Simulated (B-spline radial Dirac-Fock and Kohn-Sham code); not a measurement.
Run log: Rn⁴⁺

ΔSCF core binding energies without Breit or QED terms, calculated with a radial finite-basis atomic code. Keys: rel is the Hamiltonian (dirac, or spin-free x2c and nr, where L3 and M5 stand for the whole 2p and 3d shells), method is hf or an exchange,correlation pair (spin-unpolarised, also for the hole states), nuc the nuclear model, radius_factor scales its radius, rmax is the box in bohr, h the logarithmic mesh step, order the B-spline order, points the quadrature points per cell, c_factor scales the speed of light, and damp, ndamp, maxit and tol steer the iteration. The run stops when the commutator error falls below 10·tol·max(1, Z/10), or the numerical noise floor, and the energy has settled to about 1e-8 Ha; the virial ratio is −V/T.

Input (task.json):

```json
{"items": [{"Z": 86, "q": 4, "cfg": [[1, 0, 2], [2, 0, 2], [2, 1, 6], [3, 0, 2], [3, 1, 6], [3, 2, 10], [4, 0, 2], [4, 1, 6], [4, 2, 10], [4, 3, 14], [5, 0, 2], [5, 1, 6], [5, 2, 10], [6, 0, 2], [6, 1, 2]], "A": 222, "rrms": 5.6915, "do": "settings", "holes": ["K", "L3", "M5"],
  "settings": [{"rel": "dirac", "method": "hf", "nuc": "fermi", "radius_factor": 1.0, "rmax": 45.0, "h": 0.3, "order": 8, "points": 10, "c_factor": 1.0, "maxit": 60, "damp": 0.2, "ndamp": 3, "tol": 1e-08}]}]}
```

Command: `python xray2_run.py task.json out`

Ground-state iterations:

```
iter   energy (Ha)        error
   1   -23594.86414327  2.59e+00
   2   -23598.01339942  1.62e-01
   3   -23598.22031763  2.96e-02
   4   -23598.22760912  1.28e-02
   5   -23598.22822658  9.04e-03
   6   -23598.22886134  2.34e-04
   7   -23598.22886206  3.48e-05
   8   -23598.22886207  2.07e-06
   9   -23598.22886207  1.99e-07
```

The ground state converged in 9 iterations, with total energy -23598.22886 Ha, virial ratio 1.84455 and highest orbital energy -48.03 eV. ΔSCF binding energies: K (1s) 99027.0 eV, L3 (2p3/2) 14710.4 eV, M5 (3d5/2) 2943.6 eV.
